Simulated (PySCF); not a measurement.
CH₃BrOZn, SMILES C[O][Zn][Br]. Atoms are numbered in the order given.

```xyz
7

Zn     0.1365     0.4655     0.0000
Br    -0.0878    -1.7604     0.0000
O      0.5059     2.2113     0.0000
C     -0.4725     3.2216     0.0000
H     -1.1372     3.2080     0.8992
H      0.0402     4.2110     0.0000
H     -1.1372     3.2080    -0.8992
```

The structure is a stationary point at PBE-D3(BJ)/def2-SVP. The structure was generated by enumeration; whether it is a known compound was not checked. Other conformers were not sampled.

All values below come from PBE/def2-TZVP in PySCF.

ESP charges are fitted to the potential on shells at 1.4 to 2.0 van der Waals radii. Atomic charges (e):

```tsv
atom	Löwdin	ESP fit	meta-Löwdin	Mulliken	IAO
Zn1	0.11	0.65	1.18	0.46	1.31
Br2	0.11	-0.31	-0.57	-0.23	-0.63
O3	-0.13	-0.45	-0.79	-0.39	-0.86
C4	-0.41	-0.11	-0.12	-0.17	-0.20
H5	0.10	0.06	0.09	0.11	0.12
H6	0.11	0.10	0.11	0.12	0.14
H7	0.10	0.06	0.09	0.11	0.12
```
